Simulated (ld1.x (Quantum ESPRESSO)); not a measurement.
# How hard is this neptunium TM potential?

Np (Z = 93), norm-conserving Troullier–Martins (Kleinman–Bylander form), made with ld1.x (Quantum ESPRESSO) 7.5 (LDA (PZ), scalar-relativistic). Core [Rn], reference 5f4 6d1 7s1.75 7p0.25. Waves: 7p (bound): rc 4.20 bohr; 6d (bound): rc 3.00 bohr; 5f (bound): rc 1.25 bohr; 7s (bound): rc 2.45 bohr. Local part: the s channel. Core correction: none.

The pseudo-atom Hamiltonian at the reference potential is diagonalised in spherical Bessel functions j_l(qr) that vanish at 20 bohr, with q² up to the cutoff. All-electron valence levels (Ry): 7p -0.1036, 6d -0.1996, 5f -0.3515, 7s -0.3472.

Task: How do the lowest levels (Ry) of each channel move with the cutoff, and are there ghosts?

Result:

| cutoff (Ry) | p #1 | d #1 | d #2 | f #1 | f #2 | s #1 | s #2 | Σ f·Δε (mRy) |
| --- | --- | --- | --- | --- | --- | --- | --- | --- |
| 8 | -0.1035 | -0.1930 | 0.0386 | 0.0847 | 0.1921 | -0.3262 | -0.0092 | 1787.8 |
| 15 | -0.1035 | -0.1996 | 0.0382 | 0.0847 | 0.1921 | -0.3446 | -0.0147 | 1748.9 |
| 30 | -0.1035 | -0.1997 | 0.0382 | 0.0846 | 0.1914 | -0.3454 | -0.0170 | 1747.2 |
| 45 | -0.1035 | -0.1997 | 0.0382 | 0.0844 | 0.1890 | -0.3467 | -0.0175 | 1744.2 |
| 60 | -0.1035 | -0.1997 | 0.0382 | 0.0510 | 0.0884 | -0.3471 | -0.0176 | 1609.9 |
| 90 | -0.1035 | -0.1997 | 0.0382 | -0.2969 | 0.0851 | -0.3471 | -0.0176 | 218.2 |
| 140 | -0.1035 | -0.1997 | 0.0382 | -0.3510 | 0.0850 | -0.3472 | -0.0177 | 1.9 |
| 200 | -0.1035 | -0.1997 | 0.0382 | -0.3514 | 0.0850 | -0.3472 | -0.0177 | 0.2 |
| 400 | -0.1035 | -0.1997 | 0.0382 | -0.3514 | 0.0850 | -0.3472 | -0.0177 | 0.0 |

Result: no extra level below or beside the all-electron valence levels (p, d, f, s tested); 10 mRy is reached at 140 Ry and 1 mRy at 160 Ry.

The run behind this took 3.3 s (wall time) on one thread (processor not recorded).
